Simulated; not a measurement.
`[BH2][Zn][SiH2][ZnH]` + `O[SiH2]F` → `[BH2][Zn][SiH3]` + `F[SiH2][O][ZnH]`  (redistribution)

Calculated with an electronic-structure code (gas phase, PBE0-D4/def2-TZVP geometries, no zero-point term in ΔE). CCSD(T)/CBS is the MP2 limit (def2-TZVPP, def2-QZVPP) plus CCSD(T) − MP2 in def2-TZVPP, frozen cores. Functionals use def2-TZVPP. Scalar relativity is left out up to krypton. One conformer a species, not always the lowest.

(1) Is it downhill or uphill in electronic energy at CCSD(T)/CBS, and by how much? (Estimate.)

(2) What do these levels give: r2SCANh-D4, CAM-B3LYP-D4, PBE, LC-ωPBE, HF/def2-SVP, CCSD(T)/def2-TZVPP? (Best estimate.)

Largest T1 diagnostic among the species: 0.015.

Results:

(1) The calculation gave: Downhill: ΔE = -12.1 kcal/mol.

(2) Computed: r2SCANh-D4 -10.5, CAM-B3LYP-D4 -13.5, PBE -7.0, LC-ωPBE -11.7, HF/def2-SVP -18.2, CCSD(T)/def2-TZVPP -12.7 kcal/mol.

Leaving LDA and LC-ωPBE aside and taking each functional with its dispersion term where it has one, the values, not all of them listed here, spread over 6.5 kcal/mol, from CAM-B3LYP-D4 to PBE-D4. In def2-TZVPP, CCSD(T) changes the Hartree–Fock value by +3.6 kcal/mol (the triples alone add +0.7 kcal/mol) and MP2 by +3.0 kcal/mol.

Wall-clock times of runs on species here (6 to 9 atoms): CCSD(T)/def2-SVP single point, 0.85 s on 2 threads; PBE0-D4/def2-TZVP vibrational analysis (4 runs), 38 s to 1.9 min each on 2 threads, plus one NVIDIA H100 GPU for one of the runs. They ran on various AMD EPYC and Arm Neoverse processors (where recorded). Some hosts and some GPUs were shared, and the program was a development build.
